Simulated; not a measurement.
Results of a calculation; reference values are marked as such.
All-electron atom: Md I in [Rn] 5f13 6d2 (not the ground configuration).

Code: a radial shooting solver on a logarithmic mesh with Libxc functionals. Model: scalar-relativistic Kohn-Sham, r2SCAN, spin-polarised, spherical densities, finite nucleus; open shells are filled with parallel spins first (spin-orbit coupling, left out, can overturn this in heavy ions); meta-GGA in the generalised Kohn-Sham scheme; Fermi nuclear charge, rms radius 5.89 fm (estimated from 0.836 A^(1/3) + 0.57 fm).

Energy parts (eV):
part                       energy
total                  -969064.29
kinetic                1190754.79
electron-nucleus      -2500625.69
Hartree                 356073.36
exchange-correlation    -15266.74

Orbitals (lengths in bohr, moments of r in powers of bohr; r(max) is where P^2 peaks):
[
 {"orbital": "1s down", "occ.": "1", "eigenvalue (eV)": "-146364.4", "r(max)": "0.006774", "<r>": "0.01181", "<r^2>": "0.0001988"},
 {"orbital": "1s up", "occ.": "1", "eigenvalue (eV)": "-146364.4", "r(max)": "0.006774", "<r>": "0.01181", "<r^2>": "0.0001988"},
 {"orbital": "2s up", "occ.": "1", "eigenvalue (eV)": "-28438.84", "r(max)": "0.04153", "<r>": "0.04949", "<r^2>": "0.002930"},
 {"orbital": "2s down", "occ.": "1", "eigenvalue (eV)": "-28438.83", "r(max)": "0.04153", "<r>": "0.04949", "<r^2>": "0.002930"},
 {"orbital": "2p up", "occ.": "3", "eigenvalue (eV)": "-22747.30", "r(max)": "0.03659", "<r>": "0.04751", "<r^2>": "0.002775"},
 {"orbital": "2p down", "occ.": "3", "eigenvalue (eV)": "-22747.28", "r(max)": "0.03659", "<r>": "0.04751", "<r^2>": "0.002775"},
 {"orbital": "3s up", "occ.": "1", "eigenvalue (eV)": "-7403.233", "r(max)": "0.1184", "<r>": "0.1280", "<r^2>": "0.01881"},
 {"orbital": "3s down", "occ.": "1", "eigenvalue (eV)": "-7403.031", "r(max)": "0.1184", "<r>": "0.1280", "<r^2>": "0.01880"},
 {"orbital": "3p up", "occ.": "3", "eigenvalue (eV)": "-5852.018", "r(max)": "0.1236", "<r>": "0.1345", "<r^2>": "0.02104"},
 {"orbital": "3p down", "occ.": "3", "eigenvalue (eV)": "-5851.799", "r(max)": "0.1236", "<r>": "0.1345", "<r^2>": "0.02104"},
 {"orbital": "3d up", "occ.": "5", "eigenvalue (eV)": "-4693.109", "r(max)": "0.1017", "<r>": "0.1232", "<r^2>": "0.01771"},
 {"orbital": "3d down", "occ.": "5", "eigenvalue (eV)": "-4692.933", "r(max)": "0.1017", "<r>": "0.1231", "<r^2>": "0.01771"},
 {"orbital": "4s up", "occ.": "1", "eigenvalue (eV)": "-1991.743", "r(max)": "0.2626", "<r>": "0.2746", "<r^2>": "0.08509"},
 {"orbital": "4s down", "occ.": "1", "eigenvalue (eV)": "-1991.645", "r(max)": "0.2626", "<r>": "0.2747", "<r^2>": "0.08510"},
 {"orbital": "4p up", "occ.": "3", "eigenvalue (eV)": "-1485.793", "r(max)": "0.2852", "<r>": "0.2999", "<r^2>": "0.1021"},
 {"orbital": "4p down", "occ.": "3", "eigenvalue (eV)": "-1485.737", "r(max)": "0.2852", "<r>": "0.2999", "<r^2>": "0.1021"},
 {"orbital": "4d up", "occ.": "5", "eigenvalue (eV)": "-1041.888", "r(max)": "0.2877", "<r>": "0.3100", "<r^2>": "0.1104"},
 {"orbital": "4d down", "occ.": "5", "eigenvalue (eV)": "-1041.812", "r(max)": "0.2877", "<r>": "0.3100", "<r^2>": "0.1104"},
 {"orbital": "4f up", "occ.": "7", "eigenvalue (eV)": "-596.5987", "r(max)": "0.2462", "<r>": "0.2996", "<r^2>": "0.1041"},
 {"orbital": "4f down", "occ.": "7", "eigenvalue (eV)": "-596.4278", "r(max)": "0.2462", "<r>": "0.2996", "<r^2>": "0.1041"},
 {"orbital": "5s up", "occ.": "1", "eigenvalue (eV)": "-459.5059", "r(max)": "0.5346", "<r>": "0.5581", "<r^2>": "0.3481"},
 {"orbital": "5s down", "occ.": "1", "eigenvalue (eV)": "-458.9543", "r(max)": "0.5344", "<r>": "0.5579", "<r^2>": "0.3477"},
 {"orbital": "5p up", "occ.": "3", "eigenvalue (eV)": "-297.9498", "r(max)": "0.5989", "<r>": "0.6332", "<r^2>": "0.4499"},
 {"orbital": "5p down", "occ.": "3", "eigenvalue (eV)": "-297.2081", "r(max)": "0.5987", "<r>": "0.6329", "<r^2>": "0.4495"},
 {"orbital": "5d up", "occ.": "5", "eigenvalue (eV)": "-145.0119", "r(max)": "0.6660", "<r>": "0.7299", "<r^2>": "0.6051"},
 {"orbital": "5d down", "occ.": "5", "eigenvalue (eV)": "-144.1598", "r(max)": "0.6657", "<r>": "0.7297", "<r^2>": "0.6048"},
 {"orbital": "6s up", "occ.": "1", "eigenvalue (eV)": "-63.5827", "r(max)": "1.122", "<r>": "1.235", "<r^2>": "1.709"},
 {"orbital": "6s down", "occ.": "1", "eigenvalue (eV)": "-62.8374", "r(max)": "1.122", "<r>": "1.235", "<r^2>": "1.708"},
 {"orbital": "6p up", "occ.": "3", "eigenvalue (eV)": "-26.7631", "r(max)": "1.376", "<r>": "1.590", "<r^2>": "2.863"},
 {"orbital": "6p down", "occ.": "3", "eigenvalue (eV)": "-25.9592", "r(max)": "1.375", "<r>": "1.582", "<r^2>": "2.832"},
 {"orbital": "5f up", "occ.": "7", "eigenvalue (eV)": "-6.1290", "r(max)": "0.8021", "<r>": "1.090", "<r^2>": "1.496"},
 {"orbital": "5f down", "occ.": "6", "eigenvalue (eV)": "-5.2360", "r(max)": "0.8020", "<r>": "1.085", "<r^2>": "1.477"},
 {"orbital": "6d up", "occ.": "2", "eigenvalue (eV)": "-0.9936", "r(max)": "2.445", "<r>": "4.335", "<r^2>": "24.68"}
]

The highest occupied level is 6d up at -0.994 eV. The spin density at the nucleus is -21.90 e/bohr^3 (1s 0.13, 2s -1.43, 3s -8.77, 4s 12.33, 5s -30.33, 6s 6.16). Spin moment in Bohr magnetons: 3. Summed over all electrons, <r^2> = 102.3 bohr^2, which gives a Langevin (diamagnetic) susceptibility term of -81.1 x 10^-6 cm^3/mol. The density falls to 0.001 e/bohr^3 at r = 4.76 bohr. The electron density at the nucleus is 1.495e+07 e/bohr^3 (large components only).

Run time: the calculation behind this took 0.36 s (wall time) on one thread of Arm Neoverse V1. The host was shared with other jobs, which can slow a run.
